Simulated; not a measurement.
Polarisabilities and homonuclear dispersion coefficients (atomic units). Code: a radial shooting solver on a logarithmic mesh with Libxc functionals. Model: scalar-relativistic Kohn-Sham, exchange-only LDA, spin-polarised, spherical densities, finite nucleus; open shells are filled with parallel spins first (spin-orbit coupling, left out, can overturn this in heavy ions); Fermi nuclear charge, rms radius of each element as measured or else 0.836 A^(1/3) + 0.57 fm. Response by self-consistent Sternheimer equations with the Hartree and adiabatic exchange-only LDA kernel, the relativistic mass of each level held fixed and spin-orbit coupling left out. For heavy and open-shell atoms this level of theory can miss by tens of per cent. "Uncoupled" leaves out the induced potential. Quadrupole and octupole values are given only where no p, d or f shell is open.

species,configuration,alpha1 (bohr^3),"alpha1, uncoupled",alpha2 (bohr^5),alpha3 (bohr^7),C6,C8,recommended alpha1
Be+,[He] 2s1,21.36,25.78,63.88,567.2,56.96,1244,-
Cl,[Ne] 3s2 3p5,17.05,25.64,-,-,110.3,-,14.6 +/- 0.1
Eu,[Xe] 4f7 6s2,188.6,368.0,-,-,3022,-,184 +/- 20
Hg2+,[Xe] 4f14 5d10,8.439,14.21,49.39,229.4,55.83,1054,-
Ta,[Xe] 4f14 5d3 6s2,86.74,183.4,-,-,1107,-,74 +/- 20
Rb+,[Kr],9.778,15.43,41.01,371.1,60.09,1370,-

Recommended values: Schwerdtfeger and Nagle, table of static dipole polarisabilities (2023 update), measured or computed.

Timing: 6 timed runs behind this took 0.11 to 1.7 s of wall time each (median 1.1 s), on one thread (processor not recorded).
